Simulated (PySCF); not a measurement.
Dipole moment and polarisability of Mo(SMe2)(CO)5

Mo(SMe2)(CO)5, C7H6MoO5S (singlet state).
Geometry (PBE0-D3(BJ)/def2-SVP, Å), atoms numbered from 1 in this order:
```xyz
20
C7H6MoO5S angstrom
Mo     0.5289   -0.0267   -1.1065
S      0.3674   -0.0192    1.4516
C     -0.7611   -1.3432    1.9366
C     -0.6277    1.4079    1.9390
H     -1.7111   -1.2682    1.3888
H     -0.9371   -1.2999    3.0209
H     -0.2711   -2.2930    1.6863
H     -1.5804    1.4254    1.3914
H     -0.8051    1.3804    3.0234
H     -0.0469    2.3052    1.6890
C      0.6708   -0.0410   -3.0844
O      0.7438   -0.0489   -4.2315
C      2.5726   -0.0533   -0.9631
O      3.7148   -0.0621   -0.9105
C     -1.5002    0.0148   -1.2411
O     -2.6443    0.0477   -1.3151
C      0.5623    2.0119   -1.1416
O      0.5801    3.1570   -1.1778
C      0.5093   -2.0677   -1.1170
O      0.4974   -3.2131   -1.1391
```

Level: CAM-B3LYP/def2-SVPD (PySCF), static field, nuclei fixed, core orbitals frozen in the response. The polarisability tensor in these axes (au):

```
x   169.02  -0.01  -9.94
y    -0.01 174.97   0.32
z    -9.94   0.32 166.24
```

Diagonalise the tensor; give its mean and Δα, where Δα² is half the sum of the squared differences of the eigenvalues.

Principal values 157.60, 174.95 and 177.68 au; mean 170.08 au = 25.20 Å³ = 28.04 × 10⁻⁴⁰ C²·m²/J; Δα = 18.87 au (11 % of the mean).

What is the dipole moment, and where does it point?

(-1.83, 0.07, 5.22) D, 5.53 D in size, pointing from the negative to the positive side. Measured along this direction, the outermost atoms are O12 at the negative end and H6 and H9 at the positive end.

What would n − 1 = 2πNα be for an ideal gas of these molecules at 298.15 K and 1 atm, electronic part alone?

N = p/kT = 2.4615 × 10¹⁹ cm⁻³, so n − 1 = 2π × N × 25.20 × 10⁻²⁴ cm³ = 3898 × 10⁻⁶ at long wavelengths.

What depolarisation ratio follows for Rayleigh scattering of linearly polarised light, taking the static tensor?

ρ = 3Δα²/(45ᾱ² + 4Δα²) = 1068.2/(1301690 + 1424.3) = 0.00082.

Give the principal axes and the span of the nuclei along them.

Largest value along (0.75, -0.08, -0.65), where the nuclei span 6.09 Å; middle along (0.07, 1.00, -0.04), 6.36 Å; least along (0.66, -0.01, 0.75), 4.48 Å. The strongest response doesn't lie along the longest of the three spans.

Sum over states: ᾱ = Σ f/ω², ω in Eh. What share falls to these 10 lowest TDDFT singlets (eV, f)? 3.35, 0.0122; 3.43, 0.0006; 3.47, 0.0103; 3.64, 0.0000; 3.78, 0.0001; 3.91, 0.0031; 4.06, 0.0115; 4.18, 0.0022; 4.27, 0.0060; 4.42, 0.0001.

They add up to 2.48 au, 1.5 % of the 170.08 au; the largest single term is 0.81 au, from the state at 3.35 eV. Terms in order: 0.81, 0.04, 0.63, 0.00, 0.00, 0.15, 0.52, 0.09, 0.24, 0.00 au. Higher excitations give the rest. The strengths listed sum to 0.046.

In a dilute gas of rigid molecules at 250 K, how does the orientational term μ²/3kT compare with the electronic polarisability?

In Gaussian units μ²/3kT = 295.85 Å³ against 25.20 Å³, a ratio of 11.74; the Debye molar polarisation (4π/3)N_A(α + μ²/3kT) is 809.9 cm³/mol, leaving out the vibrational part.

Isolated species at its PBE0-D3(BJ)/def2-SVP geometry, gas phase. Atoms past krypton carry effective core potentials; spin–orbit coupling is left out.

Time and hardware: the TDDFT CAM-B3LYP/def2-SVPD run behind this (20 atoms in its input) took 5.4 min of wall time on 2 threads of Intel Xeon Platinum 8259CL, with a peak memory of 3.4 GiB. The host was shared with other jobs.
